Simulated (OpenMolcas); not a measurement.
Pa3+ in a point-charge field

Pa3+ among 4 point charges of -1.5 e arranged as a tetrahedron (Td), 2.39 Å from the ion.

```yaml
Program: OpenMolcas
Method: CASSCF
Basis: ANO-RCC-VDZP [8s7p5d3f1g]
Scalar_Hamiltonian: DKH2, point nucleus
Active_space: 2 electrons in 7 orbitals (5f)
State_averaging: 2S+1 = 3 even, 21 roots; 2S+1 = 1 even, 28 roots kept (CI in the orbitals of an earlier block)
Spin-orbit_coupling: state interaction with AMFI integrals over the reference wave functions
```

The lowest spin-free states (labels of Td), above the lowest:

```
State  Degeneracy  E (cm-1)  Free-ion L (%)
  3T1           3       0.0          H (92)
  3T2           3     302.5         H (100)
   3E           2     798.6         H (100)
  3T1           3      1551          H (96)
  3T2           3      4556         F (100)
  3A2           1      4682         F (100)
  1A1           1      4935         G (100)
  3T1           3      4972          F (89)
  1T1           3      5809         G (100)
  1T2           3      5905          G (99)
   1E           2      6689          G (98)
   1E           2     12304          D (88)
  1T2           3     13450          D (74)
  1A2           1     16331         I (100)
  1T2           3     16812          I (95)
   1E           2     17151          I (88)
  1T1           3     17522         I (100)
  1A1           1     17908          I (99)
  3T1           3     18202         P (100)
  1T2           3     18622          I (78)
```

The lowest levels with spin-orbit coupling:

```
E (cm-1)  Degeneracy  Label      2S+1     J  |mJ| (%)
     0.0           3     T2         3  3.80    3 (57)
    43.7           2      E         3  3.79    2 (50)
   436.9           3     T1         3  3.81    1 (58)
   971.1           1     A1  3 (89 %)  3.80    0 (58)
    3957           2      E         3  3.85    2 (50)
    4637           3     T1         3  4.77    3 (58)
    4827           3     T2         3  4.74    2 (33)
    5429           3     T1         3  4.78    5 (33)
    5462           3     T2         3  2.17    1 (64)
    6059           2      E         3  3.41    2 (49)
    7814           1     A1  3 (79 %)  4.84    4 (62)
    8023           3     T1         3  4.50    3 (31)
    8406           3     T2         3  3.96    2 (33)
    8734           1     A2         3  4.48    2 (85)
    8861           3     T1  3 (72 %)  3.51    1 (46)
    8923           1     A2         3  4.64    2 (84)
    8992           3     T2  3 (63 %)  4.33    3 (52)
    9167           2      E  3 (60 %)  3.95    2 (49)
    9276           3     T2         3  5.20    1 (35)
    9689           1     A1  3 (66 %)  4.91    4 (65)
```

Powder χT (cm3 K/mol): 0.882 at 2 K, 0.956 at 10 K, 1.05 at 50 K, 1.09 at 100 K, 1.2 at 200 K, 1.28 at 300 K. The effective moment at 300 K is 2.828 √(χT) = 3.20 μB.

Hund's rules give f2 the level 3H4 with g = 0.800, so an isolated free-ion multiplet has χT = g² J(J+1) / 8 = 1.600 cm3 K/mol. The computed 1.278 at 300 K differs by -20 %, through the field's splitting, the mixing of terms and any other multiplet in reach.

Stevens parameters of the J = 4 multiplet, which is 971 cm-1 wide (cm-1, z along the main axis): B40 = 2.224e-01, B44 = 1.117e+00, B60 = -3.340e-03, B64 = 7.037e-02.

This is an electrostatic model: the charges have no orbitals. No measured value stands beside these numbers.

The OpenMolcas run behind this took 16 s of wall time on one thread (processor not recorded). Command: `OMP_NUM_THREADS=1 MOLCAS_MEM=2252 MOLCAS_PROJECT=a pymolcas a.inp > a.log`.
